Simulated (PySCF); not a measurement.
Geometry:
```tsv
atom	x (Å)	y (Å)	z (Å)
In1	0.277	0.409	-2.537
O2	0.521	0.751	-0.198
C3	1.215	-0.252	0.539
C4	0.128	-1.149	1.139
C5	-1.151	-0.291	1.057
C6	-0.645	1.060	0.559
H7	1.815	0.243	1.323
H8	1.900	-0.764	-0.151
H9	0.014	-2.074	0.557
H10	0.378	-1.435	2.171
H11	-1.855	-0.721	0.331
H12	-1.673	-0.203	2.020
H13	-1.340	1.601	-0.097
H14	-0.358	1.723	1.395
H15	1.971	0.456	-2.917
H16	-0.740	1.799	-2.782
H17	-0.484	-1.154	-2.348
```

[PySCF 2.14.0 with density-fitted response routines: NMR shieldings at KT2/pcSseg-1 (def2-TZVP on In)/GIAO; geometry from PBE0-D3(BJ)/def2-SVP; scalar relativity only through the core potential; fast rotation and ring inversion assumed for equivalent nuclei; gas phase; single conformer]

δ = σ(ref) − σ, references computed at the same level: 13C (183.22 ppm), 1H (31.18 ppm) vs TMS; 17O (330.66 ppm) against H2O.

| atoms | nucleus | count | δ (ppm) |
| --- | --- | --- | --- |
| H15/H16/H17 | 1H | 3 | 5.65 |
| C4/C5 | 13C | 2 | 25.9 |
| O2 | 17O | 1 | 73.8 |
| C3/C6 | 13C | 2 | 73.4 |
| H9/H10/H11/H12 | 1H | 4 | ? |
| H7/H8/H13/H14 | 1H | 4 | ? |

Task: Fill in the missing shifts.

Result: 
- H7/H8/H13/H14: 3.79 ppm, hydrogen on a carbon bonded to C, O
- H9/H10/H11/H12: 1.89 ppm, hydrogen on a carbon bonded to 2 C

In is described by an effective core potential, so it has no shielding of its own here; spin–orbit effects on the atoms bonded to it, which can be large, are absent, and the values of these neighbours are rough. Shifts are as computed, not scaled to solution data. Of 1211 compounds with measured shifts, 218 miss one by over three times the rms of a fit or turn the order of signals round; such compounds aren't used in these exercises. Experimental scales use liquid or dissolved standards, which lie at an offset from isolated H2O (liquid H2O: subtract about 36 ppm).

The KT2/pcSseg-1 In:def2-TZVP NMR shielding run behind this (17 atoms in its input) needed 40 s (wall time) on one thread of Arm Neoverse V1, with a peak memory of 1.1 GiB. The host was shared with other jobs, which can slow a run.
